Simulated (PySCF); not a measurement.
Molecule: heptane (CCCCCCC, C₇H₁₆).

Geometry:
```csv
atom,x (Å),y (Å),z (Å)
C1,-3.822,0.380,-0.108
C2,-2.548,-0.367,0.254
C3,-1.278,0.367,-0.151
C4,0.003,-0.373,0.208
C5,1.272,0.361,-0.197
C6,2.554,-0.379,0.161
C7,3.817,0.363,-0.245
H8,-4.722,-0.176,0.197
H9,-3.889,0.553,-1.194
H10,-3.860,1.366,0.383
H11,-2.525,-0.557,1.342
H12,-2.556,-1.365,-0.221
H13,-1.297,0.557,-1.240
H14,-1.267,1.366,0.322
H15,-0.008,-1.372,-0.266
H16,0.022,-0.562,1.296
H17,1.284,1.360,0.277
H18,1.254,0.551,-1.286
H19,2.540,-1.376,-0.314
H20,2.568,-0.570,1.249
H21,3.846,0.538,-1.332
H22,4.724,-0.198,0.026
H23,3.877,1.348,0.246
```

Geometry PBE0-D3(BJ)/def2-SVP throughout; GIAO in PySCF, gas phase, one conformer, non-relativistic; equivalent atoms averaged; basis pcSseg-1.

(1) How do the shifts δ (against TMS at the same level) depend on the functional? (ppm; last column core-seconds on 1 thread of an Arm Neoverse V1, shared host; the GGAs took longer than the global hybrids here, which isn't the general rule, and the cause wasn't traced)

(2) Which nucleus moves most, in ppm?

Answers

(1) 
```tsv
functional	kind	C3/C5	C4	C2/C6	C1/C7	H11/H12/H19/H20	H15/H16	H13/H14/H17/H18	H8/H9/H10/H21/H22/H23	core-s
PBE	GGA	39.1	37.3	29.1	17.1	1.28	1.21	1.16	1.01	41
BLYP	GGA	40.7	38.9	30.8	18.0	1.30	1.23	1.18	1.04	41
BP86	GGA	38.7	37.0	28.9	17.2	1.26	1.20	1.16	1.01	44
KT3	GGA	37.9	36.3	29.3	17.7	1.26	1.18	1.14	1.01	41
B97-D	GGA	38.5	36.9	29.4	17.8	1.28	1.21	1.17	1.04	43
B3LYP	global hybrid	38.6	36.9	28.9	17.4	1.23	1.15	1.12	1.03	30
PBE0	global hybrid	36.6	35.1	27.2	16.7	1.19	1.11	1.08	1.00	30
WP04	global hybrid	36.7	35.6	28.8	18.2	1.12	1.05	1.03	0.95	30
LC-wPBE	range-separated hybrid	33.5	32.1	24.4	15.7	1.11	1.03	1.00	0.97	56
```

(2) C3/C5 (sp3 CH2): from 33.5 ppm with LC-wPBE to 40.7 ppm with BLYP. The smallest spread is 0.09 ppm, at H8/H9/H10/H21/H22/H23. Proton shifts span only some 12 ppm, so a few tenths of a ppm matter as much there as several ppm in carbon.
